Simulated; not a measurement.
Coupled-cluster diagnostics for the cluster Cs3H4⁻.

Geometry of the singlet (PBE-D4/def2-TZVPD):

```xyz
7

Cs    0.752    1.471   -4.860
Cs   -0.291    0.455    0.001
Cs   -1.630   -0.076    4.867
H     1.587   -2.330   -0.376
H    -0.331    1.842   -2.388
H    -1.511    1.075    2.401
H     1.423   -2.437    0.357
```

In the def2 sets Cs takes a core potential; there is no spin–orbit coupling. Correlated methods freeze no core orbitals; core or outer-core shells of Cs are correlated, in sets that lack core-valence functions. In the singlet, H4 and H7 lie 0.76 Å apart (atoms count from 1), so H2 has formed as a molecule. The geometry of the singlet was relaxed on an unsound state (restricted singlet, unstable towards broken spin symmetry at other levels and untested here). Another isomer (singlet) lies 0.32 eV lower at PBE0-D4/def2-TZVPD; other spin states weren't run for this one.

**Question.** Estimate the CCSD(T) correlation energy, the shares of MP2 and (T), T1 and the reference's ⟨S²⟩ for: charge -1, singlet, own geometry in def2-TZVPPD; and the rough time on 4 threads of Arm Neoverse V2 on a shared host.

**Answer.** 
```
                           state        basis  correlation (eV)  MP2 share (%)  (T) share (%)     T1  ⟨S²⟩ (pure)  wall time                                                                             remarks
charge -1, singlet, own geometry  def2-TZVPPD           -17.201           84.6            4.3  0.049  0.00 (0.00)    4.1 min  HOMO above zero, flagged by the program, large T1 (0.049), restricted SCF unstable
```
Customary marks for T1 are 0.02 (closed shells), 0.045 (open shells) and about 0.05 (3d metals). T1 exceeds 0.02 in 1 of 1 rows and 0.045 in 1; the higher it lies, the less the single-reference result can be trusted.
